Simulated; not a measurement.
Values are calculated unless marked as measured or tabulated.
Task: The nobelium ion No2+, 100 electrons, occupied as [Rn] 5f14. Code: a radial shooting solver on a logarithmic mesh with Libxc functionals. Model: scalar-relativistic Kohn-Sham, SCAN, spin-polarised, spherical densities, finite nucleus; meta-GGA in the generalised Kohn-Sham scheme; Fermi nuclear charge, rms radius 5.9 fm (estimated from 0.836 A^(1/3) + 0.57 fm). Some entries of the table are withheld. Estimate them.

orbital,occ.,eigenvalue (hartree),<1/r> (bohr^-1)
1s,2,-5516.234,149.8
2s,2,-1076.674,35.42
2p,6,(1),27.63
3s,2,-281.4348,12.90
3p,6,-221.6706,10.76
3d,10,-177.8008,9.829
4s,2,-76.45582,5.647
4p,6,-56.97900,4.820
4d,10,-40.17840,4.339
4f,14,-23.45755,3.995
5s,2,-18.09614,2.616
5p,6,-11.84127,2.215
5d,10,-6.02269,1.868
6s,2,-2.88213,1.093
6p,6,-1.50804,(2)
5f,14,-0.77423,1.286

Result: 
(1) 2p eigenvalue (hartree): -856.9861
(2) 6p <1/r> (bohr^-1): 0.8222

Run time: the run behind this needed 0.41 s of wall time on one thread (processor not recorded).
